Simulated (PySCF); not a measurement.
Electron correlation in At³⁺ (astatine, charge +3)

[Xe] 4f14 5d10 6s2 6p2, high-spin 3P determinant. All numbers are calculated (PySCF 2.14, a scalar-relativistic core potential, in aug-cc-pwCVTZ-PP with ECP60MDF (8s7p6d4f1g, 96 functions)). Frozen: 5s2 5p6 5d10; 4 electrons correlated.

| level | correlation energy (mhartree) |
| --- | --- |
| CCSD | -52.59 |
| (T) | -0.83 |
| CCSD(T) | -53.42 |

Diagnostics: T1 = 0.0042, D1 = 0.0109, largest double amplitude 0.068.

Task: Is a single reference adequate?

Result: Yes, within this model without spin-orbit coupling: T1 lies below 0.03 and no double amplitude reaches 0.07.

Spin-orbit coupling is strong in this species, so the high-spin LS determinant is a model state.
